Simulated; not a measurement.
The gradient vanishes at this geometry of [SiH2(CH3)]− (point group Cs).

```xyz
7

Si    -1.0650     0.0000    -0.0090
H     -1.7585     0.0000     1.3103
H     -1.8402     0.0000    -1.2843
C      0.8599     0.0000    -0.0348
H      1.1782     0.0000     1.0223
H      1.3128    -0.8918    -0.5022
H      1.3128     0.8918    -0.5022
```
Charge -1, spin multiplicity 1.

Task: Minimum or saddle, according to PBE/def2-TZVPD, restricted?

Result: First-order saddle, 888i cm⁻¹. Vibrational wavenumbers (cm⁻¹): 888i, 106, 462, 640, 794, 795, 855, 1191, 1379, 1421, 2155, 2174, 2879, 2898, 2991. The lowest imaginary mode moves mainly H2, H3. Stepping along it and relaxing lowers the energy by 31.3 kcal/mol: the bonds are kept, in a shape that is pyramidal, angles summing to 286° (that point against this one: H–Si 1.56 against 1.49 Å; C–Si 1.98 against 1.93 Å; sorted bond angles differing by up to 28°; H–C–Si–H torsions 47/75/168/169° against 0/63/117/180°), and the point group is then Cs (minimum).
